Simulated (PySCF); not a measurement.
## 15N chemical shifts

Theoretical values (PySCF): NMR shieldings at PBE0/pcSseg-1/GIAO, geometry from GFN2-xTB. Isolated molecule, non-relativistic, one conformer, one averaged value for each set of equivalent atoms.

Shieldings were converted by a linear fit to measured shifts: 15N: δ = -148.07 − 0.921σ (rms 6.3 ppm, 71 shifts vs CH3NO2, solution or neat liquid). A few per cent of atoms miss by over 2 rms, more outside the fitted compound classes.

**Question.** Give the 15N shifts of `CC(C)(C)c1cnnnc1Cl`, `CCn1cc(Cl)nn1`, `CO[C@@H](C)C#N`, `Clc1nncn1C1CCCC1`.

**Answer.** 
```csv
compound,environment,δ (ppm)
[CH3:1][C:2]([CH3:3])([CH3:4])[c:5]1[cH:6][n:7][n:8][n:9][c:10]1[Cl:11],N8: pyridine-type ring nitrogen,87.6
[CH3:1][C:2]([CH3:3])([CH3:4])[c:5]1[cH:6][n:7][n:8][n:9][c:10]1[Cl:11],N7: pyridine-type ring nitrogen,3.5
[CH3:1][C:2]([CH3:3])([CH3:4])[c:5]1[cH:6][n:7][n:8][n:9][c:10]1[Cl:11],N9: pyridine-type ring nitrogen,2.3
[CH3:1][CH2:2][n:3]1[cH:4][c:5]([Cl:6])[n:7][n:8]1,N8: pyridine-type nitrogen of an azole,-26.8
[CH3:1][CH2:2][n:3]1[cH:4][c:5]([Cl:6])[n:7][n:8]1,N7: pyridine-type nitrogen of an azole,-42.6
[CH3:1][CH2:2][n:3]1[cH:4][c:5]([Cl:6])[n:7][n:8]1,N3: pyrrole-type ring nitrogen,-140.8
CO[C@@H](C)C#N,nitrile nitrogen,-111.0
[Cl:1][c:2]1[n:3][n:4][cH:5][n:6]1[CH:7]1[CH2:8][CH2:9][CH2:10][CH2:11]1,N4: pyridine-type nitrogen of an azole,-52.1
[Cl:1][c:2]1[n:3][n:4][cH:5][n:6]1[CH:7]1[CH2:8][CH2:9][CH2:10][CH2:11]1,N3: pyridine-type nitrogen of an azole,-67.7
[Cl:1][c:2]1[n:3][n:4][cH:5][n:6]1[CH:7]1[CH2:8][CH2:9][CH2:10][CH2:11]1,N6: pyrrole-type ring nitrogen,-191.3
```

Timing: 4 timed runs behind this (PBE0/pcSseg-1 NMR shielding; inputs of 13 to 21 atoms) needed 12 to 78 s of wall time each, on one thread of Arm Neoverse V1 or Arm Neoverse V2. The hosts were shared, so the times are rough.
